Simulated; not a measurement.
The same redistribution along the group Ti, Zr, Hf.

Isolated molecules relaxed with PBE0-D4/def2-TZVP; ΔE leaves out vibrations. CCSD(T)/CBS is the MP2 limit (def2-TZVPP, def2-QZVPP) plus CCSD(T) − MP2 in def2-TZVPP, frozen cores. DFT in def2-TZVPP. def2 core potentials past Kr. For Hf, Ti, Zr outer-core shells are correlated without core-valence functions, which leaves a few kJ/mol of doubt a bond. Scalar relativity is left out up to krypton. One conformer a species, not always the lowest.

| reaction | HF/CBS(def2) (kJ/mol) | ωB97X-V (kJ/mol) | CCSD(T)/CBS(def2) (kJ/mol) |
| --- | --- | --- | --- |
| `[OH][Ti]([OH])([OH])[F]` + `SC1BO1` → `[OH][Ti]([OH])([OH])[SH]` + `FC1BO1` | 99 | 102 | 98 |
| `[OH][Zr]([OH])([OH])[F]` + `SC1BO1` → `[OH][Zr]([OH])([OH])[SH]` + `FC1BO1` | 96 | 107 | 108 |
| `[OH][Hf]([OH])([OH])[F]` + `SC1BO1` → `[OH][Hf]([OH])([OH])[SH]` + `FC1BO1` | 96 | 106 | 108 |

Largest T1 diagnostic: 0.025, for `[OH][Ti]([OH])([OH])[SH]`.

Wall times of runs on species here (6 to 9 atoms): PBE0-D4/def2-TZVPP single point (8 runs), 1.6 to 4.5 s each; CCSD(T)/def2-TZVPP single point (8 runs), 26 s to 6 min each. They ran on 2 to 4 threads of Arm Neoverse V1 or Arm Neoverse V2. The hosts were shared, so the times are rough. The program was a development build.
